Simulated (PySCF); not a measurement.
C₂H₃O₂, doublet, geometry from GFN2-xTB; HF/6-31G run with PySCF.

Starting point, a job that works:

Input for PySCF:
```python
from pyscf import gto, scf

mol = gto.M(
    atom='''
C 
O  1 1.466177
C  2 1.273834 1 120.923953
O  3 1.196935 2 135.961365 1 0.286003
H  1 1.087874 2 107.507664 3 116.086191
H  1 1.087442 5 110.636500 2 -116.671380
H  1 1.088592 6 111.022331 5 123.528148
''',
    basis='6-31g',
    spin=1,
    verbose=4,
)

mf = scf.UHF(mol)
mf.kernel()
mf.analyze()
```

It converges to -227.03325 Eh.

Edit:
```diff
 O  3 1.196935 2 135.961365 1 0.286003
-H  1 1.087874 2 107.507664 3 116.086191
+H  1 1.087874 2 1.876363 3 116.086191
 H  1 1.087442 5 110.636500 2 -116.671380
```

Problem. What happens when this is run?

Solution. The angle in row 5 of the Z-matrix is in radians. The run ends without an error, but with the wrong result: -224.60864 Eh against -227.03325 Eh for the correct input (2.42 Eh). Signs: nuclear repulsion 123.22 Eh in place of 113.05 Eh; <S^2> 0.87 in place of 0.77.

Edit:
```diff
     basis='6-31g',
-    spin=1,
+    spin=2,
 )
```

Problem. What does the program do after this edit?

Solution. spin was given the multiplicity 2S+1, but PySCF reads 2S. The program stops before any SCF cycle: `RuntimeError: Electron number 31 and spin 2 are not consistent`.

Edit:
```diff
 mf = scf.UHF(mol)
+mf.max_cycle = 4
 mf.kernel()
```

Problem. What does the program do after this edit?

Solution. max_cycle is too small for the SCF. The run doesn't converge: `SCF not converged.`.
